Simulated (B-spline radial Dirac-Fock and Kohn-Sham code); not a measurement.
Atomic SCF run for Am

ΔSCF core binding energies without Breit or QED terms, calculated with a B-spline atomic structure program. Keys: rel is the Hamiltonian (dirac, or spin-free x2c and nr, where L3 and M5 stand for the whole 2p and 3d shells), method is hf or an exchange,correlation pair (spin-unpolarised, also for the hole states), nuc the nuclear model, radius_factor scales its radius, rmax is the box in bohr, h the logarithmic mesh step, order the B-spline order, points the quadrature points per cell, c_factor scales the speed of light, and damp, ndamp, maxit and tol steer the iteration. The run stops when the commutator error falls below 10·tol·max(1, Z/10), or the numerical noise floor, and the energy has settled to about 1e-8 Ha; the virial ratio is −V/T.

Input (task.json):

```json
{"items": [{"Z": 95, "q": 0, "cfg": [[1, 0, 2], [2, 0, 2], [2, 1, 6], [3, 0, 2], [3, 1, 6], [3, 2, 10], [4, 0, 2], [4, 1, 6], [4, 2, 10], [4, 3, 14], [5, 0, 2], [5, 1, 6], [5, 2, 10], [5, 3, 7], [6, 0, 2], [6, 1, 6], [7, 0, 2]], "A": 243, "rrms": 5.9048, "do": "settings", "holes": ["K", "L3", "M5"],
  "settings": [{"rel": "dirac", "method": "hf", "nuc": "fermi", "radius_factor": 1.0, "rmax": 45.0, "h": 0.3, "order": 8, "points": 10, "c_factor": 1.0, "maxit": 74, "damp": 0.5, "ndamp": 3, "tol": 1e-08, "cfg": "1s2 2s2 2p6 3s2 3p6 3d10 4s2 4p6 4d10 4f14 5s2 5p6 5d10 5f7 6s2 6p6 7s2 7p3"}]}]}
```

Command: `python xray2_run.py task.json out`

Ground-state iterations:

```
iter   energy (Ha)        error
   1   -30466.03557787  4.17e+00
   2   -30469.50182297  7.09e-01
   3   -30480.10701076  1.62e-01
   4   -30465.91694088  4.22e-01
   5   -30468.42912647  7.14e-01
   6   -30477.13145025  3.19e-01
   7   -30480.10462476  1.50e-01
   8   -30481.39921212  8.60e-02
   9   -30480.90464960  6.68e-02
  10   -30481.54311028  3.83e-02
  11   -30481.57986740  6.22e-03
  12   -30481.58169809  2.28e-03
  13   -30481.58228171  8.88e-04
  14   -30481.58240210  9.28e-05
  15   -30481.58240336  1.53e-05
  17   -30481.58240344  5.36e-07
```

The ground state converged in 17 iterations, with total energy -30481.58240 Ha, virial ratio 1.80388 and highest orbital energy 1.67 eV. Holes are computed only in closed shells, and unreliable hole states are left out.

Task: One setting is unsound. Which, and why?

Result: cfg describes an anion whose outer electrons are not bound. With the default settings (Dirac Hartree-Fock): The ground state converged in 12 iterations, with total energy -30481.68451 Ha, virial ratio 1.80389 and highest orbital energy -5.20 eV. ΔSCF binding energies: K (1s) 125797.4 eV, L3 (2p3/2) 18577.8 eV, M5 (3d5/2) 3903.9 eV.
